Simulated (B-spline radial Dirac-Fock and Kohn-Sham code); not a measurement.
Magnetic form factor of the 4f shell of Po³⁶⁺

System: Po³⁶⁺ in the configuration [Kr] 4d10 4f2.

Calculated with a B-spline atomic structure program, using Dirac-Fock densities. ⟨j_K⟩ is the integral of the 4f radial density with the spherical Bessel function j_K(4πsr), s = sin θ/λ.

Hund's rules give S = 1, L = 5, J = 4 for 4f2, so g = 0.800, and the dipole approximation is F = ⟨j0⟩ + C₂⟨j2⟩ with C₂ = (2 − g)/g = 1.500.

| s (Å⁻¹) | ⟨j0⟩ | ⟨j2⟩ | ⟨j4⟩ | ⟨j6⟩ | F (dipole) |
| --- | --- | --- | --- | --- | --- |
| 0 | 1.0000 | 0.0000 | 0.0000 | 0.0000 | 1.0000 |
| 0.05 | 0.9974 | 0.0010 | 0.0000 | 0.0000 | 0.9990 |
| 0.06 | 0.9963 | 0.0015 | 0.0000 | 0.0000 | 0.9985 |
| 0.07 | 0.9950 | 0.0020 | 0.0000 | 0.0000 | 0.9980 |
| 0.09 | 0.9917 | 0.0033 | 0.0000 | 0.0000 | 0.9967 |
| 0.11 | 0.9876 | 0.0049 | 0.0000 | 0.0000 | 0.9950 |
| 0.14 | 0.9800 | 0.0080 | 0.0000 | 0.0000 | 0.9920 |
| 0.17 | 0.9707 | 0.0117 | 0.0001 | 0.0000 | 0.9882 |
| 0.22 | 0.9513 | 0.0193 | 0.0001 | 0.0000 | 0.9802 |
| 0.27 | 0.9276 | 0.0285 | 0.0003 | 0.0000 | 0.9704 |
| 0.33 | 0.8937 | 0.0415 | 0.0007 | 0.0000 | 0.9560 |
| 0.41 | 0.8405 | 0.0616 | 0.0016 | 0.0000 | 0.9328 |
| 0.5 | 0.7718 | 0.0865 | 0.0034 | 0.0001 | 0.9016 |
| 0.62 | 0.6703 | 0.1213 | 0.0074 | 0.0003 | 0.8523 |
| 0.77 | 0.5369 | 0.1627 | 0.0155 | 0.0009 | 0.7809 |
| 0.95 | 0.3823 | 0.2020 | 0.0298 | 0.0027 | 0.6854 |
| 1.18 | 0.2146 | 0.2285 | 0.0533 | 0.0074 | 0.5573 |
| 1.46 | 0.0727 | 0.2239 | 0.0832 | 0.0177 | 0.4086 |

Radial moments of the shell: ⟨r²⟩ = 0.1397, ⟨r⁴⟩ = 0.03118, ⟨r⁶⟩ = 0.01021 in powers of bohr.
